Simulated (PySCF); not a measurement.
**Electronic absorption of C6H7OP**

Compound: C₆H₇OP.
Structure used (GFN2-xTB), in Å, numbered top down from 1:
```xyz
15
C6H7OP angstrom
C      2.4165    0.5938   -0.2726
C      2.1498   -0.8689   -0.2976
P      0.7514   -1.7926   -0.2784
C     -0.6513   -0.6570   -0.2273
C     -1.9663   -1.0452   -0.1041
C     -2.7377    0.1336   -0.1404
C     -1.8477    1.1542   -0.2868
O     -0.5918    0.6904   -0.3416
H      1.5123    1.1813   -0.1663
H      3.0914    0.8276    0.5529
H      2.9204    0.8895   -1.1951
H      3.0484   -1.4779   -0.3382
H     -2.3172   -2.0519    0.0003
H     -3.8032    0.2149   -0.0706
H     -1.9794    2.2162   -0.3617
```

The calculation used TDDFT B3LYP/def2-SVPD, vertical, gas phase, core orbitals frozen in the response (PySCF). GFN2-xTB frequencies show an imaginary mode (45i cm⁻¹), so this geometry is no minimum at that level.

```tsv
state	E (eV)	E (kJ/mol)	λ (nm)	f	main configurations (H = HOMO, L = LUMO)
S1	4.22	408	293.5	0.346	H→L (96%)
S2	4.72	455	262.7	0.0087	H-1→L (94%)
S3	5.30	511	234.1	0.022	H-2→L (59%), H→L+1 (36%)
S4	5.72	552	216.9	0.010	H→L+2 (92%)
S5	5.77	557	214.9	0.0066	H-3→L (83%), H→L+5 (8%)
S6	6.07	585	204.3	0.044	H→L+3 (59%), H→L+1 (13%), H→L+4 (9%)
S7	6.19	597	200.2	0.167	H→L+1 (40%), H→L+3 (23%), H-2→L (21%)
S8	6.24	602	198.8	0.0060	H-4→L (82%)
```

Triplets, Tamm–Dancoff:

```
state  E (eV)  λ (nm)  main configurations (H = HOMO, L = LUMO)
   T1    2.46   503.7                                 H→L (93%)
   T2    3.90   318.0     H-2→L (40%), H→L+1 (28%), H-1→L (23%)
   T3    4.02   308.2                  H-1→L (72%), H-2→L (18%)
```

The lowest singlet comes at 293 nm (408 kJ/mol) in the ultraviolet; it is strong; its leading configuration is HOMO→LUMO (96%). The lowest level is also the most intense of those listed (f = 0.346). Löwdin shares by element: HOMO carbon 52% or more, phosphorus 15% (atoms not listed hold the other 33%); LUMO carbon 45% or more, phosphorus 27% (atoms not listed hold the other 28%). The oscillator strengths of these states sum to 0.610; summed over the whole spectrum of an exact calculation they would give the number of electrons, 66 (Thomas–Reiche–Kuhn). Of the 8 states listed, 5 reach f = 0.01 and none stays under 0.0005. Weighted by f, the mean energy of these states is 5.00 eV. No computed singlet lies in the visible range (380 to 750 nm); the lowest, at 293 nm, stands 0.96 eV above its violet end (3.26 eV); a Tamm–Dancoff triplet lies at 504 nm, without intensity as long as spin–orbit coupling is left out. Singlets were solved by full linear response, triplets in the Tamm–Dancoff approximation.

One conformer stands for the species.

Time and hardware: the TDDFT B3LYP/def2-SVPD run behind this (15 atoms in its input) took 47 s of wall time on one thread of Arm Neoverse V1, with a peak memory of 0.9 GiB. The host was shared, so the time is rough.
